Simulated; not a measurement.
`N=[C](F)[Zn][F]` + H₂ → `[F][ZnH]` + `N=CF` at 298.15 K and 1 bar (hydrogenolysis of a Zn–C bond).

Computed with an electronic-structure code on PBE0-D4/def2-TZVP structures; ΔE is electronic, products minus reactants. CBS: MP2 limit from def2 TZ/QZ plus the TZ coupled-cluster correction, frozen cores. This one scheme is used for every species. Scalar relativity is left out up to krypton. One conformer a species, not always the lowest.

```
          species  CCSD(T)/CBS energy (Eh)  H − E (kJ/mol)  S (J/(mol·K))
`N=[C](F)[Zn][F]`              -2071.32641            83.5          329.0
               H₂                 -1.17544            35.1          130.4
       `[F][ZnH]`              -1878.79355            32.0          233.4
           `N=CF`               -193.72220            98.3          248.2
```

H − E and S are ideal-gas, rigid-rotor, harmonic terms from PBE0-D4/def2-TZVP, for one conformer and one mirror image of each species. For small species the MP2-based limit differs from directly extrapolated CCSD(T) by up to some mEh (0.8 for H₂); such offsets cancel only in part. 1 Eh = 2625.50 kJ/mol, R = 8.31446 J/(mol·K).

Question: By hand: ΔE, ΔH, ΔS and ΔG.

Answer: ΔE = (-1878.79355) + (-193.72220) − (-2071.32641) − (-1.17544) = -0.01390 Eh = -36.5 kJ/mol. Δ(H − E) = 32.0 + 98.3 − 83.5 − 35.1 = 11.7, so ΔH = -24.8 kJ/mol. ΔS = 233.4 + 248.2 − 329.0 − 130.4 = 22.2 J/(mol·K). ΔG = -24.8 − 298.15 × (22.2)/1000 = -31.4 kJ/mol.

Question: By hand: the equilibrium constant, and the temperature at which ΔG would vanish if ΔH and ΔS stayed fixed.

Answer: log₁₀ K = −ΔG/(RT ln 10) = 5.5. ΔH and −TΔS have one sign here, so there is no such temperature.

ΔH outweighs TΔS. A doubt of 5 kJ/mol in ΔE shifts log₁₀ K by 0.9 here. Other conformers and mirror images would add mixing entropy, several J/(mol·K) or more a flexible species. These are equilibria of isolated gas molecules and say nothing of rates. Largest T1 diagnostic: 0.018 (customary marks: 0.02 for closed shells, 0.045 for open ones).

Wall times of runs on species here (2 to 6 atoms): PBE0-D4/def2-TZVP relaxation (4 runs), 0.15 to 24 s each; PBE0-D4/def2-TZVP vibrational analysis (4 runs), 0.15 to 79 s each. They ran on 2 to 4 threads of various AMD EPYC and Arm Neoverse processors (where recorded). Some hosts were shared with other jobs. The program was a development build.
